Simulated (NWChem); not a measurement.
System: C5H5In, singlet; SMILES of its parts [In+].c1c[cH-]cc1

NWChem printed, in part:

```
             Northwest Computational Chemistry Package (NWChem) 7.3.0
             --------------------------------------------------------

                             Geometry "geometry" -> ""
                             -------------------------

 Output coordinates in angstroms (scale by  1.889725989 to convert to a.u.)

  No.       Tag          Charge          X              Y              Z
 ---- ---------------- ---------- -------------- -------------- --------------
    1 In                  49.0000     0.00000000     0.00000000     0.97248600
    2 C                    6.0000    -1.06346100     0.57087600    -1.38679900
    3 C                    6.0000    -0.87156300    -0.83500100    -1.38679900
    4 C                    6.0000     0.52480500    -1.08693500    -1.38679900
    5 C                    6.0000     1.19591100     0.16323800    -1.38679900
    6 C                    6.0000     0.21430800     1.18782200    -1.38679900
    7 H                    1.0000    -2.02360000     1.08634800    -1.42023200
    8 H                    1.0000    -1.65850500    -1.58885800    -1.42023200
    9 H                    1.0000     0.99858700    -2.06831600    -1.42023200
   10 H                    1.0000     2.27566600     0.31056800    -1.42023200
   11 H                    1.0000     0.40785200     2.26025800    -1.42023200

 Effective nuclear repulsion energy (a.u.)     481.0378507057

                              NWChem Property Module
                              ----------------------

                                 NWChem DFT Module
                                 -----------------

 Summary of "ao basis" -> "ao basis" (spherical)
 ------------------------------------------------------------------------------
       Tag                 Description            Shells   Functions and Types
 ---------------- ------------------------------  ------  ---------------------
 In                          sto-3g                 11       27   5s4p2d
 C                           sto-3g                  3        5   2s1p
 H                           sto-3g                  1        1   1s

            General Information
            -------------------
          SCF calculation type: DFT
          Wavefunction type:  closed shell.
          No. of atoms     :    11
          No. of electrons :    84
           Alpha electrons :    42
            Beta electrons :    42
          Charge           :     0
          Spin multiplicity:     1
          Use of symmetry is: off; symmetry adaption is: off
          Maximum number of iterations: 150
          AO basis - number of functions:    57
                     number of shells:    31
          Convergence on energy requested:  1.00D-06
          Convergence on density requested:  1.00D-05
          Convergence on gradient requested:  5.00D-04

              XC Information
              --------------
                         B3LYP Method XC Potential
                     Hartree-Fock (Exact) Exchange  0.200
                        Slater Exchange Functional  0.800 local
                    Becke 1988 Exchange Functional  0.720 non-local
              Lee-Yang-Parr Correlation Functional  0.810
                  VWN I RPA Correlation Functional  0.190 local

             Grid Information
             ----------------
          Grid used for XC integration:  medium
          Radial quadrature: Mura-Knowles
          Angular quadrature: Lebedev.
          Tag              B.-S. Rad. Rad. Pts. Rad. Cut. Ang. Pts.
          ---              ---------- --------- --------- ---------
          In                  1.55      123           9.0       590
          C                   0.70       49           9.0       434
          H                   0.35       45          11.0       434
          Grid pruning is: on
          Number of quadrature shells:   593
          Spatial weights used:  Erf1

      Superposition of Atomic Density Guess
      -------------------------------------

 Sum of atomic energies:       -5871.00792200

      Non-variational initial energy
      ------------------------------

 Total energy =   -5872.642692
 1-e energy   =   -9093.866241
 2-e energy   =    2740.185699
 HOMO         =      -0.053320
 LUMO         =       0.263946

   convergence    iter        energy       DeltaE   RMS-Dens  Diis-err
 ---------------- ----- ----------------- --------- --------- ---------
 d= 0,ls=0.0,diis     1  -5875.9598998455 -6.36D+03  1.07D-02  2.25D-01
 d= 0,ls=0.0,diis     2  -5875.9891088223 -2.92D-02  8.89D-04  7.25D-04
 d= 0,ls=0.0,diis     3  -5875.9892831733 -1.74D-04  2.38D-04  2.15D-05
 d= 0,ls=0.0,diis     4  -5875.9892885291 -5.36D-06  1.03D-04  9.02D-06
 d= 0,ls=0.0,diis     5  -5875.9892911157 -2.59D-06  2.14D-05  9.68D-07
 d= 0,ls=0.0,diis     6  -5875.9892913128 -1.97D-07  1.47D-06  9.18D-10

         Total DFT energy =    -5875.989291312782
      One electron energy =    -9089.705379633424
           Coulomb energy =     2918.416884675632
    Exchange-Corr. energy =     -185.738647060718
 Nuclear repulsion energy =      481.037850705727

 Numeric. integr. density =       84.000029782033

                       DFT Final Molecular Orbital Analysis
                       ------------------------------------

[...]

 DFT Linear Response polarizability / au
 Frequency  =       0.0773000 / au
 Wavelength =     589.4353558 / nm
              X              Y              Z
 -----------------------------------------------
 X      54.2134582     -0.0000530      0.0000030
 Y      -0.0000530     54.2134780      0.0000009
 Z       0.0000031      0.0000009     59.3257564
 -----------------------------------------------
 Eigenvalues =      54.2134141     54.2135221     59.3257564
 Isotropic   =      55.9175642
 Anisotropic =       5.1122883
 -----------------------------------------------

 Magnetic Dipole Response Matrix (nonzero elements):
```

Level: B3LYP/STO-3G, non-relativistic. Low-valent species are run as closed-shell singlets; no triplet was tried in these runs. STO-3G and 3-21G are far too small for this property and stand as cheap habits. All runs use the structure optimised with PBE0/def2-SVP (def2 core potentials past Kr). Not confirmed as a minimum by frequencies.

Which NWChem input produces such a log?

This is not unique; one that fits is the input that was run:
```
start job
memory heap 200 mb stack 900 mb global 1100 mb
geometry units angstroms noautosym nocenter noautoz
  In     0.000000     0.000000     0.972486
  C     -1.063461     0.570876    -1.386799
  C     -0.871563    -0.835001    -1.386799
  C      0.524805    -1.086935    -1.386799
  C      1.195911     0.163238    -1.386799
  C      0.214308     1.187822    -1.386799
  H     -2.023600     1.086348    -1.420232
  H     -1.658505    -1.588858    -1.420232
  H      0.998587    -2.068316    -1.420232
  H      2.275666     0.310568    -1.420232
  H      0.407852     2.260258    -1.420232
end
basis spherical
  In library sto-3g
  C library sto-3g
  H library sto-3g
end
dft
  xc b3lyp
  iterations 150
end
property
  response 1 0.0773
end
task dft property
```
